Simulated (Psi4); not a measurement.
Someone meant to run HF/pcseg-1 in Psi4 on HGa, charge -1, doublet, at a GFN2-xTB geometry (such geometries of metal compounds can be far from the true shape) (a state made from the parent by changing its charge; the spin is typed, not shown lowest) (a gas-phase anion, which may not be bound at this level).

Here is a job for Psi4.
```
memory 2 GB

molecule mol {
-1 2
Ga   -0.00000000   -0.00000000   -0.07636109
H     0.00000000    0.00000000    2.36719372
}

set basis pcseg-1
set reference uhf

energy('scf')
print_variables()
```

What the program printed (banner, timings and long lists left out):

```
   => Loading Basis Set <=

    Name: PCSEG-1
    Role: ORBITAL
    Keyword: BASIS

         ---------------------------------------------------------
                                   SCF
               by Justin Turney, Rob Parrish, Andy Simmonett
                          and Daniel G. A. Smith
                              UHF Reference
         ---------------------------------------------------------

  ==> Geometry <==

    Molecular point group: c2v
    Full point group: C_inf_v

    Geometry (in Angstrom), charge = -1, multiplicity = 2:

       Center              X                  Y                   Z               Mass
    ------------   -----------------  -----------------  -----------------  -----------------
         GA           0.000000000000     0.000000000000    -0.035214586404    68.925573500000
         H            0.000000000000     0.000000000000     2.408340223596     1.007825032230

  Running in c2v symmetry.

  Rotational constants: A = ************  B =      2.84231  C =      2.84231 [cm^-1]
  Rotational constants: A = ************  B =  85210.30781  C =  85210.30781 [MHz]
  Nuclear repulsion =    6.713372445601088

  Charge       = -1
  Multiplicity = 2
  Electrons    = 33
  Nalpha       = 17
  Nbeta        = 16

  ==> Algorithm <==

  SCF Algorithm Type is DF.
  DIIS enabled.
  MOM disabled.
  Fractional occupation disabled.
  Guess Type is SAD.
  Energy threshold   = 1.00e-06
  Density threshold  = 1.00e-06
  Integral threshold = 1.00e-12

  ==> Primary Basis <==

  Basis Set: PCSEG-1
    Blend: PCSEG-1
    Number of shells: 14
    Number of basis functions: 32
    Number of Cartesian functions: 34
    Spherical Harmonics?: true
    Max angular momentum: 2

   => Loading Basis Set <=

    Name: (PCSEG-1 AUX)
    Role: JKFIT
    Keyword: DF_BASIS_SCF

  ==> Integral Setup <==

  SCF_SUBTYPE=INCORE selected. In-core MEM_DF algorithm will be used.
  Using in-core AOs.

  ==> MemDFJK: Density-Fitted J/K Matrices <==

    J tasked:                   Yes
    K tasked:                   Yes
    wK tasked:                   No
    Algorithm:                 Core
    Schwarz Cutoff:           1E-12
    Mask sparsity (%):       0.0000
    Fitting Condition:        1E-10

   => Auxiliary Basis Set <=

  Basis Set: (PCSEG-1 AUX)
    Blend: DEF2-UNIVERSAL-JKFIT
    Number of shells: 66
    Number of basis functions: 284
    Number of Cartesian functions: 391
    Spherical Harmonics?: true
    Max angular momentum: 5

[...]
   @DF-UHF iter  12: -1923.49456802197665   -3.55044e-08   5.92199e-07 DIIS
  Energy and wave function converged.

  ==> Post-Iterations <==

   @Spin Contamination Metric:   2.352253232E-02
   @S^2 Expected:                7.500000000E-01
   @S^2 Observed:                7.735225323E-01
   @S   Expected:                5.000000000E-01
   @S   Observed:                5.000000000E-01

    Orbital Energies [Eh]
    ---------------------

    Alpha Occupied:

[...]
    Alpha Virtual:

[...]
    Beta Occupied:

[...]
       9A1    -0.087238

    Beta Virtual:

[...]
      16A1     2.546911

    Final Occupation by Irrep:
             A1    A2    B1    B2
    DOCC [     9,    1,    3,    3 ]
    SOCC [     0,    0,    1,    0 ]
    NA   [     9,    1,    4,    3 ]
    NB   [     9,    1,    3,    3 ]

  @DF-UHF Final Energy: -1923.49456802197665

   => Energetics <=

    Nuclear Repulsion Energy =              6.7133724456010881
    One-Electron Energy =               -2704.9348801000496678
    Two-Electron Energy =                 774.7269396324719537
    Total Energy =                      -1923.4945680219766473

  UHF NO Occupations:
  HONO-2 :    8 A1 1.9949537
  HONO-1 :    9 A1 1.9932999
  HONO-0 :    4 B1 1.0000000
  LUNO+0 :   10 A1 0.0067001
  LUNO+1 :   11 A1 0.0050463
  LUNO+2 :    5 B1 0.0000251
  LUNO+3 :    2 A2 0.0000214

Computation Completed

Properties will be evaluated at   0.000000,   0.000000,   0.000000 [a0]

Properties computed using the SCF density matrix

 Multipole Moments:

 ------------------------------------------------------------------------------------
     Multipole            Electronic (a.u.)      Nuclear  (a.u.)        Total (a.u.)
 ------------------------------------------------------------------------------------

 L = 1.  Multiply by 2.5417464519 to convert [e a0] to [Debye]
 Dipole X            :          0.0000000            0.0000000            0.0000000
 Dipole Y            :          0.0000000            0.0000000            0.0000000
 Dipole Z            :         -4.4299871            2.4881798           -1.9418073
 Magnitude           :                                                    1.9418073

 ------------------------------------------------------------------------------------

  Variable Map:
  ----------------------------------------------------------------------------
[...]
  Array Variable Map:
  ----------------------------------------------------------------------------
[...]
[...]
```

Problem. Find the mistake and give the fix.

Solution. Coordinates in bohr were typed where the program reads ångström. The run ends without an error, but with the wrong result: -1923.49457 Eh against -1923.47046 Eh for the correct input (-15.13 kcal/mol). Signs: nuclear repulsion 6.71 Eh in place of 12.69 Eh. Mend: convert the coordinates to ångström or declare the unit.
```diff
 -1 2
-Ga   -0.00000000   -0.00000000   -0.07636109
-H     0.00000000    0.00000000    2.36719372
+  Ga   -0.000000   -0.000000   -0.040409
+  H     0.000000    0.000000    1.252665
 }
```
